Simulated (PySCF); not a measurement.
A side-by-side comparison of computed properties.

First species: CH11NOSi3.
Atom-mapped SMILES: `[CH3:1][NH:2][SiH2:3][SiH2:4][O:5][SiH3:6]` (hydrogens: H7, H8, H9 on C1; H10 on N2; H11, H12 on Si3; H13, H14 on Si4; H15, H16, H17 on Si6)

Second species: C3H8GeSi.
SMILES: `C[SiH2]C#[C][GeH3]`

Levels: CAM-B3LYP/def2-SVPD for dipole moment, HOMO energy, LUMO energy, HOMO–LUMO gap, static isotropic polarisability and electronic spatial extent ⟨r²⟩ about the centre of nuclear charge; TDDFT CAM-B3LYP/def2-SVPD for lowest singlet excitation; PBE0-D3(BJ)/def2-SVP for rotational constant A and rotational constant C. Geometries: PBE0-D3(BJ)/def2-SVP. Each species is one conformer at its optimised geometry, gas phase, non-relativistic unless stated. Electronic properties by PySCF.

Dipoles, sizes and rotational constants follow the conformer. The torsions of the flexible species, by atom-mapped SMILES:
- `[CH3:1][NH:2][SiH2:3][SiH2:4][O:5][SiH3:6]`: C1–N2–Si3–Si4 152°, N2–Si3–Si4–O5 -44°, Si3–Si4–O5–Si6 14°

| property | column X | column Y |
| --- | --- | --- |
| dipole moment | 1.74 D | 0.70 D |
| HOMO energy | -8.18 eV | -9.23 eV |
| LUMO energy | 0.59 eV | 0.61 eV |
| HOMO–LUMO gap | 8.77 eV | 9.84 eV |
| lowest singlet excitation | 5.56 eV | 5.61 eV |
| static isotropic polarisability | 105.9 au | 96.1 au |
| electronic spatial extent ⟨r²⟩ about the centre of nuclear charge | 1357 bohr² | 1753 bohr² |
| rotational constant A | 1.987 GHz | 10.716 GHz |
| rotational constant C | 0.897 GHz | 0.595 GHz |

**Question.** Which column belongs to which species?

**Answer.** Column X is the first species and column Y the second. The first has 17 atoms and 74 electrons, the second 13 and 72.

**Question.** How does each property change from the first species to the second?

**Answer.** dipole moment -1.04 D; HOMO energy -1.05 eV; LUMO energy +0.02 eV; HOMO–LUMO gap +1.07 eV; lowest singlet excitation +0.05 eV; static isotropic polarisability -9.8 au; electronic spatial extent ⟨r²⟩ about the centre of nuclear charge +396 bohr²; rotational constant A +8.729 GHz; rotational constant C -0.302 GHz.

On the first: The principal polarisabilities are 91.3, 110.3 and 116.0 au; their mean is the isotropic value. In wavenumbers S1 is 44800 cm⁻¹ (1 eV = 8065.54 cm⁻¹).

On the second: The dipole equals about 2.3 × 10⁻³⁰ C·m (1 D = 3.33564 × 10⁻³⁰ C·m). No computed singlet falls in the visible range (750 to 380 nm, 1.65 to 3.26 eV); S1 lies 2.35 eV above its blue end. The calculation is non-relativistic and has no spin–orbit coupling, an omission that weighs most on germanium.

Wall times with 13 to 17 atoms in the input: TDDFT CAM-B3LYP/def2-SVPD (2 runs), 92 s to 2.6 min each; PBE0-D3(BJ)/def2-SVP geometry optimisation (2 runs), 88 s to 8.1 min each. They ran on one thread (processor not recorded). This isn't a like-for-like benchmark.
